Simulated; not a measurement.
Question: Spin polarisation of the 5f9 shell in Bk2+. Start: [Rn] 5f(up 4.5, down 4.5); electrons of 5f are moved from spin down to spin up, other shells keep equal spins. Calculated with a radial shooting solver on a logarithmic mesh with Libxc functionals: scalar-relativistic Kohn-Sham, PBE, spin-polarised, spherical densities, finite nucleus; Fermi nuclear charge, rms radius of each element as measured or else 0.836 A^(1/3) + 0.57 fm. Estimate the energy gained and the exchange splitting at a moment of 5 Bohr magnetons.

Answer: At moment 5 the spin-polarisation energy is -3.471 eV and the 5f exchange splitting 2.779 eV, that is 0.556 eV per Bohr magneton; E = -I m^2/4 would give I = 0.555 eV.

Timing: of two timed runs behind this, the shorter took 0.36 s of wall time and the longer 0.37 s, on one thread (processor not recorded).
